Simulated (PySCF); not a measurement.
Structure problem from calculated spectra and properties.

Elements present: C, H and N. Monoisotopic mass: 122.0844 u.

| Property | Result |
| --- | --- |
| 13C NMR | chemical shifts (computed TMS as zero) by class: 149.3 (1 C), 142.9 (1 C), 130.1 (1 C), 107.1 (1 C), 102.3 (1 C), 38.4 (1 C), 16.2 (1 C) ppm [GIAO KT2/pcSseg-1] |
| Valence photoelectron | vertical ionisation energy: 7.65 eV [ΔSCF PBE0/def2-SVPD] |
| Polarisability | 100.2 au [PBE0/def2-SVPD] |
| NMR, other nuclei | isotropic shieldings of nuclei other than C and H, by class: -10 (1 N), 155 (1 N) ppm [GIAO KT2/pcSseg-1] |
| UV, strongest line | among the 10 lowest singlet transitions: S3 at 5.41 eV (229 nm, f = 0.162) [TDDFT PBE0/def2-SVPD] |
| UV, first state | lowest singlet excitation: 4.52 eV (274 nm, f = 0.047) [TDDFT PBE0/def2-SVPD] |
| Triplet | lowest triplet excitation (Tamm–Dancoff): 3.55 eV [TDA PBE0/def2-SVPD] |
| Rotational structure | rotational constants A, B, C: 3.935, 1.074, 0.913 GHz [PBE0-D3(BJ)/def2-SVP] |
| Dipole | 1.87 D [PBE0/def2-SVPD] |

Electronic properties: PySCF, gas phase, density fitting. Levels stand in brackets. Geometry: PBE0-D3(BJ)/def2-SVP, one conformer, isolated molecule. NMR classes are plain means over equivalent atoms (diastereotopic ones count apart unless rotation or inversion swaps them), as if these changed places fast.

Question: Which formula fits the mass and the elements?

Answer: C7H10N2 (calculated 122.0844). No other formula that holds each of these elements comes within 0.0003 u with a fitting electron parity and a possible valence count.

Question: Give a SMILES that accounts for the data.

Answer: Numbering: `[CH3:1][CH2:2][NH:3][c:4]1[cH:5][cH:6][cH:7][cH:8][n:9]1`. Its formula, C7H10N2, gives 4 degrees of unsaturation: 1 ring and 3 π bonds in the structure found (Kekulé form). 7 carbons fall into 7 classes; from least to most shielded: aromatic carbon bearing nitrogen [C4] (149.3 ppm), aromatic CH next to a ring nitrogen [C8] (142.9 ppm), aromatic CH carbon [C6] (130.1 ppm), aromatic CH carbon [C7] (107.1 ppm), aromatic CH carbon [C5] (102.3 ppm), chain sp3 carbon bound to nitrogen [C2] (38.4 ppm), methyl carbon [C1] (16.2 ppm). The other shieldings belong to: -10 ppm, pyridine-type nitrogen [N9]; 155 ppm, aniline-type nitrogen [N3]. S1 is mainly HOMO→LUMO (weight 0.95); the largest Löwdin shares of the orbital it empties are 0.29 on the aniline-type nitrogen, 0.17 on an aromatic CH carbon, 0.13 on an aromatic CH carbon and 0.08 on the aromatic CH next to a ring nitrogen, of the orbital it fills 0.23 on an aromatic CH carbon, 0.18 on an aromatic CH carbon, 0.18 on the aromatic CH next to a ring nitrogen and 0.17 on the pyridine-type nitrogen. The optimised geometry has point group C1 and is an asymmetric top. Structure: `CCNc1ccccn1`. Computed isomers that give other values at the same levels: `C/N=C\C(C#N)=C(C)C` (rotational constant A: 2.254 GHz; this holds for the one conformer computed); `CN(C)c1cccnc1` (rotational constant A: 3.562 GHz; this holds for the one conformer computed); `C=NCC(=C)C(=C)N=C` (rotational constant A: 3.077 GHz; this holds for the one conformer computed). The assignments are read from this structure; whether some other isomer fits the data as well wasn't checked.

Shape of the structure used: `[CH3:1][CH2:2][NH:3][c:4]1[cH:5][cH:6][cH:7][cH:8][n:9]1`: C1–C2–N3–C4 -78°, C2–N3–C4–C5 173°.

Wall-clock times with 19 atoms in the input: PBE0-D3(BJ)/def2-SVP geometry optimisation (4 runs), 79 s to 7.3 min each; KT2/pcSseg-1 NMR shielding, 2.2 min; TDDFT PBE0/def2-SVPD, 7.2 min. They ran on one thread (processor not recorded). The times give a sense of scale, and aren't a controlled comparison.
